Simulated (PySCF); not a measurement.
Isomers of C6H9Br, mass 159.989 u with the commonest isotopes. The calculation used PBE0-D3(BJ)/def2-SVP geometry optimisation, gas phase (PySCF 2.14.0). One conformer each, none proved a minimum here; rigid rotors.

Question: Order these by radius of gyration √(Σ m r²/M), largest first.
A. `[CH2:1]=[C:2]1[C@@H:3]([Br:4])[C@@H:5]1[CH2:6][CH3:7]` with C3–C5–C6–C7 84°
B. `CC(C)=C=C(C)Br`
C. `[C@]1(Br)(C)C=C[C@H]1C`

Answer: B (2.161 Å), A (2.068 Å), C (1.741 Å).

Question: Order these by rotational constant A, smallest first.
A. `[C@@]1([C@H](C)C=C1)(Br)C`
B. `CC(C)=C=C(C)Br`
C. `[CH2:1]=[C:2]1[C@@H:3]([Br:4])[C@@H:5]1[CH2:6][CH3:7]` with C3–C5–C6–C7 84°

Answer: C (2298 MHz), A (2582 MHz), B (2941 MHz).

Question: Order these by rotational constant C, largest first.
A. `CC(C)=C=C(C)Br`
B. `[CH2:1]=[C:2]1[C@@H:3]([Br:4])[C@@H:5]1[CH2:6][CH3:7]` with C3–C5–C6–C7 84°
C. `C[C@@H]1C=C[C@]1(C)Br`

Answer: C (1204 MHz), B (754.4 MHz), A (732.9 MHz).

```tsv
SMILES	point group	Ia (u·Å²)	Ib (u·Å²)	Ic (u·Å²)	κ	μa (D)	μb (D)	μc (D)
CC(C)=C=C(C)Br	Cs	171.87	632.71	689.60	-0.94	2.16	0.85	0.00
C=C1[C@@H](Br)[C@@H]1CC	C1	219.96	478.14	669.89	-0.61	1.94	0.38	0.23
C[C@@H]1C=C[C@]1(C)Br	C1	195.71	354.33	419.71	-0.68	2.00	0.62	0.39
```

Timing: 3 timed runs behind this (PBE0-D3(BJ)/def2-SVP geometry optimisation; inputs of 16 atoms) took 49 to 65 s of wall time each, on one thread of Arm Neoverse V2 (where recorded). Some hosts were shared with other jobs.
